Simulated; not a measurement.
Level of theory: the program with PBE-D3(BJ)/def2-SVP. No frequencies were computed at this level.

Input:
```yaml
crystal:
  periodic: [false, false, false]
  atoms:
    - { symbol: Si, position_ang: [1.680854, -0.000006, 1.504873] }
    - { symbol: Si, position_ang: [-0.840426, 1.45568, 1.504874] }
    - { symbol: Si, position_ang: [-0.840442, -1.455666, 1.504879] }
    - { symbol: Si, position_ang: [1.680844, -0.000011, -1.504884] }
    - { symbol: Si, position_ang: [-0.840437, 1.455675, -1.504873] }
    - { symbol: Si, position_ang: [-0.840452, -1.455671, -1.504868] }
    - { symbol: O, position_ang: [0.758392, 1.313567, 1.757682] }
    - { symbol: O, position_ang: [0.758378, -1.313569, 1.757687] }
    - { symbol: O, position_ang: [2.277435, -0.000012, -0.000008] }
    - { symbol: O, position_ang: [-1.516787, 0.000011, 1.757636] }
    - { symbol: O, position_ang: [-1.138709, 1.97236, 0.000001] }
    - { symbol: O, position_ang: [-1.13873, -1.972348, 0.000007] }
    - { symbol: O, position_ang: [0.75838, 1.313561, -1.757692] }
    - { symbol: O, position_ang: [0.758366, -1.313575, -1.757687] }
    - { symbol: O, position_ang: [-1.5168, 0.000005, -1.757625] }
    - { symbol: H, position_ang: [2.772823, -0.00001, 2.440944] }
    - { symbol: H, position_ang: [-1.386402, 2.401336, 2.440966] }
    - { symbol: H, position_ang: [-1.386427, -2.401313, 2.440975] }
    - { symbol: H, position_ang: [2.772806, -0.000019, -2.440964] }
    - { symbol: H, position_ang: [-1.386419, 2.401327, -2.440965] }
    - { symbol: H, position_ang: [-1.386444, -2.401321, -2.440957] }
basis:
  gaussian: { orbitals: def2-svp }
hamiltonian:
  xc: pbe
  dispersion: d3bj
relax:
  max_steps: 150
  f_tol: 0.02
scf:
  lower_state_search: "off"
```

Output:

```
Functional definition: PBE
these checks for a lower state are left out or cut short: stability, starts, cluster_reference, orbital_swaps, neighbouring_geometries, increment
2811 factors; their error is unknown
mean field evaluation 1: about -65698.9226 eV, gradient 1.5e2 eV
mean field evaluation 2: about -65608.5596 eV, gradient 2.6e2 eV
mean field evaluation 4: about -65735.8482 eV, gradient 9.8e0 eV
mean field evaluation 8: about -65735.8250 eV, gradient 2.1e-1 eV
mean field evaluation 16: about -65735.8252 eV, gradient 2.5e-4 eV
mean field -65735.82516295 eV, -2415.7470173959 hartree, gradient 4.1e-6 eV, S^2 0.000000; 0 other end points of the search recorded, 0 dependent functions left out
reference -65735.82521587 eV, -2415.7470193405 hartree; 81, 81 occupied and 183, 183 virtual orbitals, 2811 factors
relax step   1: F+E_penalty+E_count = -65736.87957733 eV  Δ(F+E_penalty+E_count) = +0.000e0 eV  max|allowed force component| = 1.453e0 eV/Å  Δτ_max = 0.0000 Å  (19 SCF iters, accepted)
these checks for a lower state are left out or cut short: stability, starts, cluster_reference, orbital_swaps, neighbouring_geometries, increment
2811 factors; their error is unknown
mean field -65736.60030076 eV, -2415.7755031849 hartree, gradient 5.1e-6 eV, S^2 0.000000; 0 other end points of the search recorded, 0 dependent functions left out
reference -65736.60035402 eV, -2415.7755051421 hartree; 81, 81 occupied and 183, 183 virtual orbitals, 2811 factors
relax step   2: F+E_penalty+E_count = -65737.62866473 eV  Δ(F+E_penalty+E_count) = -7.491e-1 eV  max|allowed force component| = 8.549e-1 eV/Å  Δτ_max = 0.0728 Å  (22 SCF iters, accepted)
these checks for a lower state are left out or cut short: stability, starts, cluster_reference, orbital_swaps, neighbouring_geometries, increment
2811 factors; their error is unknown
mean field evaluation 32: about -65736.8604 eV, gradient 1.9e-1 eV
mean field -65736.86056075 eV, -2415.7850675630 hartree, gradient 5.3e-6 eV, S^2 0.000000; 0 other end points of the search recorded, 0 dependent functions left out
reference -65736.86061422 eV, -2415.7850695282 hartree; 81, 81 occupied and 183, 183 virtual orbitals, 2811 factors
relax step   3: F+E_penalty+E_count = -65737.86432325 eV  Δ(F+E_penalty+E_count) = -2.357e-1 eV  max|allowed force component| = 9.729e-2 eV/Å  Δτ_max = 0.0542 Å  (22 SCF iters, accepted)
these checks for a lower state are left out or cut short: stability, starts, cluster_reference, orbital_swaps, neighbouring_geometries, increment
2811 factors; their error is unknown
mean field -65736.86394200 eV, -2415.7851918217 hartree, gradient 5.6e-6 eV, S^2 0.000000; 0 other end points of the search recorded, 0 dependent functions left out
reference -65736.86399548 eV, -2415.7851937871 hartree; 81, 81 occupied and 183, 183 virtual orbitals, 2811 factors
relax step   4: F+E_penalty+E_count = -65737.86630431 eV  Δ(F+E_penalty+E_count) = -1.981e-3 eV  max|allowed force component| = 3.589e-2 eV/Å  Δτ_max = 0.0035 Å  (23 SCF iters, accepted)
these checks for a lower state are left out or cut short: stability, starts, cluster_reference, orbital_swaps, neighbouring_geometries, increment
2811 factors; their error is unknown
mean field -65736.86423087 eV, -2415.7852024375 hartree, gradient 5.3e-6 eV, S^2 0.000000; 0 other end points of the search recorded, 0 dependent functions left out
reference -65736.86428443 eV, -2415.7852044058 hartree; 81, 81 occupied and 183, 183 virtual orbitals, 2811 factors
relax step   5: F+E_penalty+E_count = -65737.86682528 eV  Δ(F+E_penalty+E_count) = -5.210e-4 eV  max|allowed force component| = 1.292e-2 eV/Å  Δτ_max = 0.0055 Å  (23 SCF iters, accepted)
Total energy: -65737.86687884 eV, -2415.8220490708 hartree
Atom 0 at     1.746095    -0.000006     1.555527 Å, force     0.001214    -0.000000    -0.012903 eV/Å
Atom 1 at    -0.873053     1.512248     1.555485 Å, force    -0.000522     0.001055    -0.012920 eV/Å
Atom 2 at    -0.873069    -1.512234     1.555491 Å, force    -0.000522    -0.001055    -0.012920 eV/Å
Atom 3 at     1.746085    -0.000011    -1.555539 Å, force     0.001214     0.000000     0.012903 eV/Å
Atom 4 at    -0.873064     1.512243    -1.555484 Å, force    -0.000522     0.001055     0.012920 eV/Å
Atom 5 at    -0.873080    -1.512239    -1.555479 Å, force    -0.000522    -0.001055     0.012920 eV/Å
Atom 6 at     0.778124     1.347767     1.786606 Å, force    -0.000703    -0.001199     0.001289 eV/Å
Atom 7 at     0.778110    -1.347769     1.786611 Å, force    -0.000703     0.001199     0.001289 eV/Å
Atom 8 at     2.342199    -0.000012    -0.000008 Å, force     0.003104    -0.000000    -0.000000 eV/Å
Atom 9 at    -1.556171     0.000011     1.786502 Å, force     0.001360    -0.000000     0.001233 eV/Å
Atom 10 at    -1.171077     2.028584     0.000001 Å, force    -0.001631     0.002792     0.000000 eV/Å
Atom 11 at    -1.171099    -2.028572     0.000007 Å, force    -0.001631    -0.002792     0.000000 eV/Å
Atom 12 at     0.778112     1.347761    -1.786616 Å, force    -0.000703    -0.001199    -0.001289 eV/Å
Atom 13 at     0.778097    -1.347775    -1.786611 Å, force    -0.000703     0.001199    -0.001289 eV/Å
Atom 14 at    -1.556184     0.000005    -1.786491 Å, force     0.001360    -0.000000    -0.001233 eV/Å
Atom 15 at     2.882642    -0.000010     2.502185 Å, force     0.006376    -0.000000     0.002194 eV/Å
Atom 16 at    -1.441350     2.496481     2.502176 Å, force    -0.003210     0.005554     0.002184 eV/Å
Atom 17 at    -1.441377    -2.496457     2.502185 Å, force    -0.003210    -0.005553     0.002184 eV/Å
Atom 18 at     2.882625    -0.000020    -2.502206 Å, force     0.006376    -0.000000    -0.002194 eV/Å
Atom 19 at    -1.441368     2.496472    -2.502175 Å, force    -0.003210     0.005554    -0.002184 eV/Å
Atom 20 at    -1.441394    -2.496465    -2.502167 Å, force    -0.003210    -0.005553    -0.002184 eV/Å
Dipole moment:    -0.000135     0.000000     0.000000 e Å
Checks for a lower state left out: stability, starts, cluster_reference, orbital_swaps, neighbouring_geometries, increment
```

Cost: about 90 core-seconds (a rough figure).
